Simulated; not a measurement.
Values are calculated unless marked as measured or tabulated.
The nuclear charge of neutral bismuth is varied continuously with 83 electrons held in [Hg] 6p3. Code: a radial shooting solver on a logarithmic mesh with Libxc functionals. Model: scalar-relativistic Kohn-Sham, r2SCAN, spin-polarised, spherical densities, finite nucleus; open shells are filled with parallel spins first (spin-orbit coupling, left out, can overturn this in heavy ions); meta-GGA in the generalised Kohn-Sham scheme; Fermi nuclear charge, rms radius 5.5211 fm. By the Hellmann-Feynman theorem dE/dZ = E(electron-nucleus)/Z, the electronic potential at the nucleus (averaged over a nucleus of fixed radius). The scalar-relativistic energy here is not variational (the density holds large components alone), so the two differ by a part that grows with Z.

Z     E (hartree)  E(electron-nucleus)/Z (hartree)  HOMO  e(HOMO) (eV)  <r> HOMO (bohr)
82.8  -21396.1975                         -645.665    6p        -4.040            3.098
82.9  -21461.4727                         -646.903    6p        -4.778            3.039
83    -21526.8748                         -648.142    6p        -5.539            2.985
83.1  -21592.4039                         -649.381    6p        -6.323            2.934
83.2  -21658.0601                         -650.620    6p        -7.126            2.887
83.3  -21723.8433                         -651.861    6p        -7.950            2.842
83.4  -21789.7538                         -653.102    6p        -8.793            2.800
83.5  -21855.7917                         -654.344    6p        -9.655            2.761
83.6  -21921.9569                         -655.587    6p       -10.535            2.723
83.7  -21988.2496                         -656.831    6p       -11.432            2.687
83.8  -22054.6699                         -658.075    6p       -12.346            2.653
83.9  -22121.2180                         -659.321    6p       -13.277            2.621
84    -22187.8938                         -660.567    6p       -14.224            2.589

The central difference of E at Z = 83 is -654.656 hartree, to compare with the third column; the second derivative is -12.7 hartree.

Run times: 13 timed runs behind this needed 0.24 to 0.25 s of wall time each (median 0.24 s), on one thread (processor not recorded).
